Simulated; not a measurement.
`BOC(F)Cl` + `C=S` → `FC(Cl)C=S` + `BO`  (formal exchange of groups at a C–O bond)

Isolated molecules relaxed with PBE0-D4/def2-TZVP; ΔE leaves out vibrations. CCSD(T)/CBS adds triple-zeta CCSD(T) − MP2 to the extrapolated MP2 energy (def2 sets, frozen cores). This one scheme is used for every species. DFT in def2-TZVPP. Each species was taken in one conformer, which may not be the lowest.

`BOC(F)Cl`:

```xyz
8

B     0.558    0.662   -1.099
O    -0.488    0.008   -0.536
C    -0.395   -0.538    0.718
F    -0.753   -1.829    0.641
Cl   -1.501    0.297    1.824
H     1.586    0.763   -0.491
H     0.382    1.102   -2.191
H     0.612   -0.464    1.133
```

`C=S`:

```xyz
4

C    -0.005   -0.085   -0.069
S     0.072    1.155    0.938
H     0.314   -0.010   -1.109
H    -0.381   -1.061    0.240
```

`FC(Cl)C=S`:

Z-matrix (Å, degrees):
```
C
Cl 1 1.779
C 1 1.495 2 107.5
F 1 1.357 2 109.1 3 -119.1
H 1 1.089 2 107.8 3 121.8
S 3 1.600 1 123.6 2 111.1
H 3 1.092 1 113.5 2 -68.7
```

`BO`:

```xyz
5

B     0.014    0.415    0.068
O    -0.171   -0.712   -0.647
H    -0.157    1.451   -0.504
H     0.335    0.361    1.225
H    -0.021   -1.515   -0.142
```

```tsv
level	ΔE (eV)
r2SCAN-D4	-0.37
ωB97M-V	-0.34
PBE0	-0.36
MP2/def2-SVP	-0.40
```

What does CCSD(T)/CBS give? (Best estimate.)

The program gave: -0.38 eV. The listed levels differ from it by 0.01, 0.04, 0.02, -0.02 eV.

Largest T1 diagnostic among the species: 0.016.

Leaving LDA and LC-ωPBE aside and taking each functional with its dispersion term where it has one, the values, not all of them listed here, spread over 0.10 eV, from revPBE-D4 to ωB97X-V. In def2-TZVPP, CCSD(T) changes the Hartree–Fock value by −0.14 eV (the triples alone add −0.02 eV) and MP2 changes it by −0.23 eV.

CCSD(T)/CBS has its own doubt, a few kJ/mol and more with outer-core shells, so smaller differences from it don't rank the levels.

Wall times of runs on species here (4 to 8 atoms): revPBE-D4/def2-TZVPP single point (4 runs), 0.55 to 3.1 s each; PBE0-D4/def2-TZVPP single point (4 runs), 0.6 to 4.5 s each; LC-wPBE/def2-TZVPP single point (3 runs), 0.75 to 3.8 s each; B97M-V/def2-TZVPP single point (4 runs), 2.3 to 15 s each; PBE0-D4/def2-TZVP relaxation (4 runs), 3.9 to 54 s each; PBE0-D4/def2-TZVP vibrational analysis (4 runs), 12 s to 2.7 min each. They ran on 2 threads of Arm Neoverse V1 (where recorded). Some hosts were shared, so the times are rough. The program was a development build.
